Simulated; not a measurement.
Species: the neodymium ion Nd5+. Configuration: [Kr] 4d10 4f2 5s1 5p6 (not the ground configuration).

All-electron calculation, scalar-relativistic Kohn-Sham, LDA (Slater exchange, Perdew-Wang correlation), spin-polarised, spherical densities, finite nucleus; open shells are filled with parallel spins first (spin-orbit coupling, left out, can overturn this in heavy ions); Fermi nuclear charge, rms radius 4.9123 fm. Program: a radial shooting solver on a logarithmic mesh with Libxc functionals.

Energy parts (Ry):
part                       energy
total                 -19220.6982
kinetic                20450.7259
electron-nucleus      -46419.5515
Hartree                 7173.7181
exchange-correlation    -425.5908

Orbitals (lengths in bohr, moments of r in powers of bohr; <r^-3> diverges for s and p1/2):
| orbital | occ. | eigenvalue (Ry) | <r^-3> |
|---|---|---|---|
| 1s up | 1 | -3191.548 | - |
| 1s down | 1 | -3191.539 | - |
| 2s up | 1 | -520.6176 | - |
| 2s down | 1 | -520.6102 | - |
| 2p up | 3 | -466.1977 | 9007 |
| 2p down | 3 | -466.1909 | 9007 |
| 3s up | 1 | -117.0762 | - |
| 3s down | 1 | -117.0150 | - |
| 3p up | 3 | -99.90792 | 1831 |
| 3p down | 3 | -99.84711 | 1833 |
| 3d up | 5 | -76.00382 | 250.1 |
| 3d down | 5 | -75.95480 | 250.4 |
| 4s up | 1 | -27.37720 | - |
| 4s down | 1 | -27.23168 | - |
| 4p up | 3 | -21.71711 | 407.1 |
| 4p down | 3 | -21.57053 | 407.2 |
| 4d up | 5 | -13.65291 | 46.43 |
| 4d down | 5 | -13.50356 | 46.47 |
| 4f up | 2 | -4.97482 | 6.342 |
| 4f down | 0 | -4.82316 | 6.335 |
| 5s up | 1 | -7.29160 | - |
| 5s down | 0 | -7.15673 | - |
| 5p up | 3 | -5.72133 | 73.91 |
| 5p down | 3 | -5.60645 | 71.96 |

The highest occupied level is 4f up at -67.686 eV. The configuration is held as typed, so some empty levels lie below it. The spin density at the nucleus is 243.8 e/bohr^3 (1s 0.8, 2s -0.1, 3s -3.6, 4s -0.2, 5s 246.8). The electron density at the nucleus is 4.703e+05 e/bohr^3 (large components only). Summed over all electrons, <r^2> = 30.47 bohr^2, which gives a Langevin (diamagnetic) susceptibility term of -24.1 x 10^-6 cm^3/mol.

Cost: the run behind this took 0.21 s (wall time) on one thread (processor not recorded).
